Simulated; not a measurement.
## Molecular dynamics of H₅NOSeSi

input.yaml

```yaml
crystal:
  periodic: [false, false, false]
  atoms:
    - { symbol: "N", position_ang: [-0.538118, 1.220162, 0.267372] }
    - { symbol: Si, position_ang: [0.385415, -0.110606, -0.727853] }
    - { symbol: O, position_ang: [1.566101, -0.430581, 0.454704] }
    - { symbol: Se, position_ang: [-1.078, -1.932866, -0.946671] }
    - { symbol: H, position_ang: [-0.112526, 1.642385, 1.105799] }
    - { symbol: H, position_ang: [-1.565595, 1.250218, 0.280564] }
    - { symbol: H, position_ang: [0.026819, 1.455174, -1.034773] }
    - { symbol: H, position_ang: [2.353788, -0.87042, 0.085362] }
    - { symbol: H, position_ang: [-0.949285, -2.269668, 0.498295] }
basis:
  gaussian: { orbitals: def2-SVP }
hamiltonian:
  xc: pbe
md:
  timestep: 0.5
  n_steps: 200
  ensemble: nve
  temperature: 100.0
  initial_velocities: maxwell_boltzmann
  seed: 8019
```

Command:

```bash
$ dft run input.yaml --threads 2 --pin off --max-ram 3072MiB --backend cpu --events-out ev --progress --plain --runs-dir out
```

It starts at the highest image of a converged band. Of that band: Neighbouring images differ by up to 1.5 eV, so the band resolves the path poorly. A vibrational analysis at the climbing image gives one clearly imaginary mode, 1324i cm⁻¹: a first-order saddle point.

Output, in part (one step line in 7, the closing report, with atoms numbered from 0):

```
md step     0: t =     0.00 fs  T =   100.0 K  F+E_penalty+E_count = -76814.59717404 eV  E_kin = 0.090482 eV  conserved = -76814.50669204 eV  (28 SCF iters)
md step     7: t =     3.50 fs  T =    82.7 K  F+E_penalty+E_count = -76814.58112994 eV  E_kin = 0.074845 eV  conserved = -76814.50628455 eV  (31 SCF iters)
md step    14: t =     7.00 fs  T =   224.9 K  F+E_penalty+E_count = -76814.70944737 eV  E_kin = 0.203467 eV  conserved = -76814.50598010 eV  (31 SCF iters)
md step    21: t =    10.50 fs  T =   679.3 K  F+E_penalty+E_count = -76815.12361385 eV  E_kin = 0.614622 eV  conserved = -76814.50899205 eV  (29 SCF iters)
md step    28: t =    14.00 fs  T =  1202.6 K  F+E_penalty+E_count = -76815.60034561 eV  E_kin = 1.088117 eV  conserved = -76814.51222819 eV  (29 SCF iters)
md step    35: t =    17.50 fs  T =   840.4 K  F+E_penalty+E_count = -76815.26581131 eV  E_kin = 0.760394 eV  conserved = -76814.50541738 eV  (30 SCF iters)
md step    42: t =    21.00 fs  T =  1336.5 K  F+E_penalty+E_count = -76815.72145949 eV  E_kin = 1.209276 eV  conserved = -76814.51218335 eV  (29 SCF iters)
md step    49: t =    24.50 fs  T =  1298.2 K  F+E_penalty+E_count = -76815.68627462 eV  E_kin = 1.174647 eV  conserved = -76814.51162714 eV  (29 SCF iters)
md step    56: t =    28.00 fs  T =   959.1 K  F+E_penalty+E_count = -76815.37317616 eV  E_kin = 0.867826 eV  conserved = -76814.50535046 eV  (31 SCF iters)
md step    63: t =    31.50 fs  T =  1157.9 K  F+E_penalty+E_count = -76815.55918834 eV  E_kin = 1.047735 eV  conserved = -76814.51145287 eV  (29 SCF iters)
md step    70: t =    35.00 fs  T =  1233.1 K  F+E_penalty+E_count = -76815.62760280 eV  E_kin = 1.115705 eV  conserved = -76814.51189779 eV  (29 SCF iters)
md step    77: t =    38.50 fs  T =   761.5 K  F+E_penalty+E_count = -76815.19478784 eV  E_kin = 0.689041 eV  conserved = -76814.50574683 eV  (32 SCF iters)
md step    84: t =    42.00 fs  T =   716.6 K  F+E_penalty+E_count = -76815.15346745 eV  E_kin = 0.648387 eV  conserved = -76814.50508042 eV  (30 SCF iters)
md step    91: t =    45.50 fs  T =  1009.8 K  F+E_penalty+E_count = -76815.42199142 eV  E_kin = 0.913719 eV  conserved = -76814.50827250 eV  (30 SCF iters)
md step    98: t =    49.00 fs  T =   952.9 K  F+E_penalty+E_count = -76815.36990008 eV  E_kin = 0.862186 eV  conserved = -76814.50771447 eV  (30 SCF iters)
md step   105: t =    52.50 fs  T =   870.2 K  F+E_penalty+E_count = -76815.29331290 eV  E_kin = 0.787394 eV  conserved = -76814.50591870 eV  (31 SCF iters)
md step   112: t =    56.00 fs  T =   919.0 K  F+E_penalty+E_count = -76815.33915400 eV  E_kin = 0.831568 eV  conserved = -76814.50758566 eV  (31 SCF iters)
md step   119: t =    59.50 fs  T =   785.2 K  F+E_penalty+E_count = -76815.21850450 eV  E_kin = 0.710483 eV  conserved = -76814.50802155 eV  (32 SCF iters)
md step   126: t =    63.00 fs  T =   644.0 K  F+E_penalty+E_count = -76815.09028191 eV  E_kin = 0.582683 eV  conserved = -76814.50759890 eV  (29 SCF iters)
md step   133: t =    66.50 fs  T =   720.2 K  F+E_penalty+E_count = -76815.16023033 eV  E_kin = 0.651648 eV  conserved = -76814.50858280 eV  (31 SCF iters)
md step   140: t =    70.00 fs  T =   599.2 K  F+E_penalty+E_count = -76815.05109722 eV  E_kin = 0.542196 eV  conserved = -76814.50890115 eV  (33 SCF iters)
md step   147: t =    73.50 fs  T =   472.9 K  F+E_penalty+E_count = -76814.93764176 eV  E_kin = 0.427928 eV  conserved = -76814.50971408 eV  (31 SCF iters)
md step   154: t =    77.00 fs  T =   574.7 K  F+E_penalty+E_count = -76815.02881875 eV  E_kin = 0.520022 eV  conserved = -76814.50879658 eV  (31 SCF iters)
md step   161: t =    80.50 fs  T =   689.0 K  F+E_penalty+E_count = -76815.13149002 eV  E_kin = 0.623460 eV  conserved = -76814.50803043 eV  (31 SCF iters)
md step   168: t =    84.00 fs  T =   647.9 K  F+E_penalty+E_count = -76815.09107162 eV  E_kin = 0.586238 eV  conserved = -76814.50483334 eV  (31 SCF iters)
md step   175: t =    87.50 fs  T =   868.6 K  F+E_penalty+E_count = -76815.29352095 eV  E_kin = 0.785909 eV  conserved = -76814.50761236 eV  (31 SCF iters)
md step   182: t =    91.00 fs  T =   970.1 K  F+E_penalty+E_count = -76815.38628961 eV  E_kin = 0.877780 eV  conserved = -76814.50850986 eV  (32 SCF iters)
md step   189: t =    94.50 fs  T =   659.1 K  F+E_penalty+E_count = -76815.10129577 eV  E_kin = 0.596395 eV  conserved = -76814.50490032 eV  (31 SCF iters)
md step   196: t =    98.00 fs  T =   655.5 K  F+E_penalty+E_count = -76815.09979418 eV  E_kin = 0.593085 eV  conserved = -76814.50670897 eV  (31 SCF iters)
md step   200: t =   100.00 fs  T =   661.7 K  F+E_penalty+E_count = -76815.10522198 eV  E_kin = 0.598736 eV  conserved = -76814.50648556 eV  (30 SCF iters)
Total energy: -76815.10525623 eV, -2822.9030510181 hartree
Atom 0 at    -0.980537     1.320509     0.499008 Å, force    -2.006852    -3.460237     1.403154 eV/Å
Atom 1 at     0.698662    -0.472509    -1.149413 Å, force     0.715288     1.119034    -0.107220 eV/Å
Atom 2 at     1.315933    -0.555445     0.413625 Å, force     0.984933     0.291175     0.680039 eV/Å
Atom 3 at    -1.023079    -1.802935    -0.864824 Å, force    -1.824325    -1.329357    -0.907638 eV/Å
Atom 4 at    -0.797836     0.611676     1.359363 Å, force    -0.131420     1.755229    -2.150967 eV/Å
Atom 5 at    -2.023717     1.008122     0.291008 Å, force     2.174638     0.639918     0.095107 eV/Å
Atom 6 at    -1.148978     2.188562     0.986673 Å, force     0.040837     1.140011     0.473742 eV/Å
Atom 7 at     2.096661     0.034310     0.520705 Å, force    -0.276722    -0.254529    -0.001149 eV/Å
Atom 8 at    -1.284936    -2.143531     0.544069 Å, force     0.323621     0.098757     0.514933 eV/Å
Dipole moment:    -0.032684     0.426064     0.578770 e Å
```

All steps were run. The conserved energy stayed within 0.67 meV per atom of its start (net change 0.023 meV per atom), so the integration is sound. The system heated up, since it started high on the potential surface and ran downhill. A run of 0.1 ps of so small a system gives no equilibrium averages. The orbitals stay closed-shell, which can raise the energy where a bond breaks towards radicals; this wasn't checked here.

The step under study would form N1–H7 and break Si2–H7. These pairs go: N1–H7 1.44 → 1.01 Å, Si2–H7 1.64 → 3.88 Å. In the last frame they stand as after the step (other bonds may differ from the relaxed reactants and products). Also parted: N1–Si2 1.90 → 2.96 Å. It ends as H2OSeSi + H3N. Pairs count as bonded within 1.25 times the sum of covalent radii (0.12 Å more for H–H).

Last frame:

```xyz
9
Properties=species:S:1:pos:R:3
N -0.981 1.321 0.499
Si 0.699 -0.472 -1.149
O 1.316 -0.555 0.414
Se -1.023 -1.803 -0.865
H -0.798 0.612 1.359
H -2.024 1.008 0.291
H -1.149 2.189 0.987
H 2.097 0.034 0.521
H -1.285 -2.143 0.544
```

The run took 5.5 min on 2 threads of Arm Neoverse V1 (shared host), peak memory 0.16 GiB.
